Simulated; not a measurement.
Results of a calculation; reference values are marked as such.
Species: At+. Configuration: [Hg] 6p4.

Level of theory: Dirac Kohn-Sham, PBEsol, spin-unpolarised, spherical densities, finite nucleus; open shells are shared between the two j in proportion to 2j + 1; Fermi nuclear charge, rms radius 5.5391 fm (a radial shooting solver on a logarithmic mesh with Libxc functionals).

Energy parts (hartree):
total: -22913.1715
kinetic: 27010.3399
electron-nucleus: -58244.5218
Hartree: 8730.2908
exchange-correlation: -409.2803

Orbitals (lengths in bohr, moments of r in powers of bohr):
| orbital | occ. | eigenvalue (hartree) | <r^4> |
|---|---|---|---|
| 1s1/2 | 2 | -3515.010 | 2.960e-07 |
| 2s1/2 | 2 | -636.9706 | 0.00004173 |
| 2p1/2 | 2 | -612.9561 | 0.00002436 |
| 2p3/2 | 4 | -517.4696 | 0.00004103 |
| 3s1/2 | 2 | -155.6318 | 0.001498 |
| 3p1/2 | 2 | -144.6686 | 0.001288 |
| 3p3/2 | 4 | -123.1458 | 0.001887 |
| 3d3/2 | 4 | -105.1532 | 0.001223 |
| 3d5/2 | 6 | -100.6252 | 0.001369 |
| 4s1/2 | 2 | -36.88385 | 0.03202 |
| 4p1/2 | 2 | -32.05988 | 0.03335 |
| 4p3/2 | 4 | -26.68140 | 0.04782 |
| 4d3/2 | 4 | -18.82633 | 0.05343 |
| 4d5/2 | 6 | -17.82310 | 0.05933 |
| 4f5/2 | 6 | -7.58338 | 0.07890 |
| 4f7/2 | 8 | -7.34467 | 0.08335 |
| 5s1/2 | 2 | -7.15069 | 0.6933 |
| 5p1/2 | 2 | -5.42310 | 0.8964 |
| 5p3/2 | 4 | -4.32421 | 1.333 |
| 5d3/2 | 4 | -1.86290 | 3.119 |
| 5d5/2 | 6 | -1.71844 | 3.583 |
| 6s1/2 | 2 | -1.02087 | 25.70 |
| 6p1/2 | 1.33333 | -0.62422 | 52.54 |
| 6p3/2 | 2.66667 | -0.49979 | 85.79 |

The highest occupied level is 6p3/2 at -13.600 eV. The density falls to 0.001 e/bohr^3 at r = 4.32 bohr. For comparison, the ionisation energy in NIST's Atomic Spectra Database is 17.88 eV (semi-empirical). In exact Kohn-Sham theory the highest level is minus the ionisation energy, but local and semilocal functionals leave it too shallow, through self-interaction and a potential that decays too fast; potentials with the right tail come closer. Summed over all electrons, <r^2> = 63.83 bohr^2, which gives a Langevin (diamagnetic) susceptibility term of -50.6 x 10^-6 cm^3/mol. The electron density at the nucleus is 3.499e+06 e/bohr^3.

Beside tabulated values, note that spin-unpolarised runs miss the spin-polarisation part of the exchange energy of open shells.

The run behind this took 0.18 s of wall time on one thread (processor not recorded).
